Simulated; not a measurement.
Coulomb parameter of the 6d shell of the bohrium ion Bh3+ in the model configuration [Rn] 5f14 6d3 7p1, as a second difference U = [E(n + 0.5) + E(n - 0.5) - 2 E(n)] / (0.5)^2 with all orbitals relaxed. "Bare": the charge of the atom changes with n. "Screened": the 7p shell takes up the change at fixed total charge, which measures U(6d,6d) + U(7p,7p) - 2 U(6d,7p). Method: Dirac Kohn-Sham, BLYP, spin-unpolarised, spherical densities, point nucleus; open shells are shared between the two j in proportion to 2j + 1; computed with a radial shooting solver on a logarithmic mesh with Libxc functionals.

| case | configuration | E - E(n) (eV) |
|---|---|---|
| start | [Rn] 5f14 6d3 7p1 | 0.000 |
| bare +0.5 | [Rn] 5f14 6d3.5 7p1 | -15.401 |
| bare -0.5 | [Rn] 5f14 6d2.5 7p1 | 18.165 |
| screened +0.5 | [Rn] 5f14 6d3.5 7p0.5 | -5.181 |
| screened -0.5 | [Rn] 5f14 6d2.5 7p1.5 | 5.530 |

U(bare) = 11.054 eV, U(screened by 7p) = 1.399 eV.

Time and hardware: 5 timed runs behind this took 0.25 to 0.29 s of wall time each (median 0.27 s), on one thread (processor not recorded).
